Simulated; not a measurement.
Reactions of `CN([SiH2]O)[SiH2]Cl`.

Program: an electronic-structure code. Geometries: PBE0-D4/def2-TZVP. ΔE: electronic, gas phase. CCSD(T)/CBS is the MP2 limit (def2-TZVPP, def2-QZVPP) plus CCSD(T) − MP2 in def2-TZVPP, frozen cores. This one scheme is used for every species, atoms too. No spin–orbit coupling; open shells (•) take unrestricted orbitals. Spin–orbit coupling would lower the free atoms: a little for C, Cl, O, Si. Elements past krypton have def2 core potentials. For Br, Ge, I outer-core shells are correlated without core-valence functions, so the limit isn't a true one: a few kJ/mol of doubt a bond, and 10 to 20 or more in all where bonds break to atoms. Scalar relativity is left out up to krypton. One conformer a species, not always the lowest.

**Question.** Order these by ΔE at CCSD(T)/CBS, lowest first. (Best estimate.)
A. `CN([SiH2]O)[SiH2]Cl` → `CN[SiH2]Cl` + `O[SiH]`
B. `CN([SiH2]O)[SiH2]Cl` + `[AlH2][SiH2]Cl` → `O[SiH2][AlH2]` + `CN([SiH2]Cl)[SiH2]Cl`
C. `CN([SiH2]O)[SiH2]Cl` → `C[N][SiH2]Cl`• + `O[SiH2]`•
D. `CN([SiH2]O)[SiH2]Cl` + `CO[SiH2]N[SiH2]O` → `CO[SiH2]N[SiH2]Cl` + `CN([SiH2]O)[SiH2]O`
E. `CN([SiH2]O)[SiH2]Cl` + `[F][GeH2][Br]` → `CN([SiH2]O)[SiH2]F` + `[Cl][GeH2][Br]`
F. `CN([SiH2]O)[SiH2]Cl` → C• + Cl• + 8 H• + N• + O• + 2 Si•
G. `CN([SiH2]O)[SiH2]Cl` + `C[SiH](Cl)I` → `CN([SiH3])[SiH2]O` + `ClC[SiH](Cl)I`
H. `CN([SiH2]O)[SiH2]Cl` + H₂ → `CN([SiH3])[SiH2]O` + HCl

**Answer.** E (-63.2 kJ/mol), D (-2.5 kJ/mol), B (+8.7 kJ/mol), H (+89.5 kJ/mol), G (+190.1 kJ/mol), A (+251.9 kJ/mol), C (+487.6 kJ/mol), F (+4984.3 kJ/mol).

Largest T1 diagnostic: 0.016, for `O[SiH]`.

Wall-clock times of runs on species here (2 to 15 atoms): PBE0-D4/def2-TZVPP single point (19 runs), 0.05 to 10 s each on 2 to 4 threads, plus one NVIDIA H100 GPU for 7 of the runs; PBE0-D4/def2-TZVP vibrational analysis (13 runs), 0.15 s to 2.9 min each on 2 to 4 threads, plus one NVIDIA H100 GPU for one of the runs. They ran on various AMD EPYC and Arm Neoverse processors (where recorded). Some hosts and some GPUs were shared with other jobs. The program was a development build.
